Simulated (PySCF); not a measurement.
**Checking a proposed structure**

A compound C$_{6}$H$_{12}$OSi$_{2}$ gives the data below (simulated from a calculation) and was assigned the structure `CC1=C2[SiH2]O[SiH2][C@H]2CC1`.

13C{1H} NMR (computed): δ 161.7 (C), 108.6 (CH2), 40.8 (CH), 40.4 (CH2), 33.9 (CH), 33.5 (CH2).

1H NMR (500 MHz, computed): δ 5.25 (br s, 1H), 5.18 (m, 1H), 5.10 (m, 1H), 5.07 (m, 1H), 5.07 (br s, 1H), 4.81 (m, 1H), 2.95 (m, 1H), 2.69 (m, 1H), 2.63 (m, 1H), 1.92 (m, 1H), 1.84 (m, 1H), 1.52 (m, 1H).

Computational details: NMR shieldings at PBE0/pcSseg-1/GIAO, geometry: GFN2-xTB, in PySCF 2.14 (gas phase, a single conformation, non-relativistic).

Shifts are taken against calculated references (same method and geometry level): 1H and 13C against TMS.

Question: Compare with the shifts computed for the proposed structure, pairing carbons in order of shift.

Answer: Mapped SMILES: `[CH3:1][C:2]1=[C:3]2[SiH2:4][O:5][SiH2:6][C@H:7]2[CH2:8][CH2:9]1`. Each H is labelled by its parent atom.

```csv
atom,computed for proposal,given list,difference
C2,161.9,161.7,+0.2
C3,143.8,108.6,+35.2
C9,48.0,40.8,+7.2
C7,44.5,40.4,+4.1
C8,32.0,33.9,-1.9
C1,22.0,33.5,-11.5
```

The rms difference is 15.5 ppm and the largest +35.2 ppm at C3 (fully substituted alkene carbon). The carbon types in order of shift don't match either: C, C, CH2, CH, CH2, CH3 for the proposal against C, CH2, CH, CH2, CH, CH2 in the data. The proposal doesn't fit.

Question: Which isomer fits?

Answer: `C1CC(=C)[C@@H]2[C@H]1[SiH2]O[SiH2]2`.

Carbon types of the structure: 1 × C, 2 × CH, 3 × CH2, leaving 4 H on heteroatoms. δC 161.7: fully substituted alkene carbon; an sp2 carbon of a C=C bond. δC 108.6: terminal =CH2 carbon; as expected for a trigonal carbon in a double bond. δC 40.4: allylic sp3 CH2; saturated and bonded to C and H only. δH 5.25, 5.07: hydrogen on a terminal =CH2 carbon; olefinic region.

Other isomers checked: [SiH3]OC1=C[SiH2][C@H]2C[C@@H]1C2 (rms 16.9 ppm).

The shifts were computed for this structure.

Shifts are as computed. Against solution values, carbons near 30 ppm lie about +3 ppm off and those near 130 ppm about +5 ppm. Of 1211 compounds with measured shifts, 218 miss one by over three times the rms of a fit or turn the order of signals round; such compounds aren't used in these exercises. Multiplicities follow the n + 1 count of equivalent neighbours, as no J values were calculated; m marks all less simple cases, F and P coupling included.

Run times: 3 timed runs behind this (PBE0/pcSseg-1 NMR shielding; inputs of 21 atoms) took 2.5 to 3.4 min of wall time each, on one thread of Intel Xeon at 2.5 GHz. The hosts were shared with other jobs.
